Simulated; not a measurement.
AlMe2(k2-BH4) (C₂H₁₀AlB), 14 atoms. Hardware: 2 threads of Arm Neoverse V1 on a shared host.

Correlated methods freeze 8 core orbitals.

Problem. How many basis functions does each of these runs have, and roughly what does it cost? PBE0-D4/def2-SVP, charge 0 singlet, energy, from earlier orbitals; CCSD(T)/def2-TZVP, charge 0 singlet, energy, from earlier orbitals; r2SCAN-D4/def2-TZVP, charge 0 singlet, energy, from earlier orbitals; PBE-D4/def2-TZVP, charge 0 singlet, energy and forces, from earlier orbitals; RPA@PBE/def2-TZVP, charge 0 singlet, energy, from earlier orbitals; BLYP-D4/def2-TZVP, charge 0 singlet, energy, from earlier orbitals; PBE-QIDH/def2-TZVP, charge 0 singlet, energy, from earlier orbitals; PBE0-D4/def2-TZVP, charge 0 singlet, energy, from earlier orbitals; PBE-D4/def2-SVP, charge 0 singlet, energy, from earlier orbitals; B3LYP-D4/def2-SVP, charge 0 singlet, relaxation, 13 steps; PBE0-D4/def2-SVP, charge 0 singlet, energy with a search over starts; B97M-V/def2-TZVP, charge 0 singlet, energy, from earlier orbitals.

Solution. Other jobs shared the machine, so times can vary by a factor of up to 3. A dash marks memory too small to be measured apart from the calling script's.

```csv
run,functions,fitting or Cholesky vectors,wall time,peak host memory (GiB)
"PBE0-D4/def2-SVP, charge 0 singlet, energy, from earlier orbitals",110,1276,1.6 s,–
"PBE-D4/def2-SVP, charge 0 singlet, energy, from earlier orbitals",110,1243,1.6 s,–
"PBE0-D4/def2-SVP, charge 0 singlet, energy with a search over starts",110,1276,2.8 s,–
"BLYP-D4/def2-TZVP, charge 0 singlet, energy, from earlier orbitals",190,1228,3.1 s,–
"PBE-D4/def2-TZVP, charge 0 singlet, energy and forces, from earlier orbitals",190,1228,3.3 s,–
"PBE0-D4/def2-TZVP, charge 0 singlet, energy, from earlier orbitals",190,1248,3.5 s,–
"r2SCAN-D4/def2-TZVP, charge 0 singlet, energy, from earlier orbitals",190,1228,5.5 s,–
"PBE-QIDH/def2-TZVP, charge 0 singlet, energy, from earlier orbitals",190,1306,6 s,–
"RPA@PBE/def2-TZVP, charge 0 singlet, energy, from earlier orbitals",190,1306,6 s,–
"B97M-V/def2-TZVP, charge 0 singlet, energy, from earlier orbitals",190,1228,12 s,–
"B3LYP-D4/def2-SVP, charge 0 singlet, relaxation, 13 steps",110,1207,29 s,–
"CCSD(T)/def2-TZVP, charge 0 singlet, energy, from earlier orbitals",190,1306,55 s,2.2
```
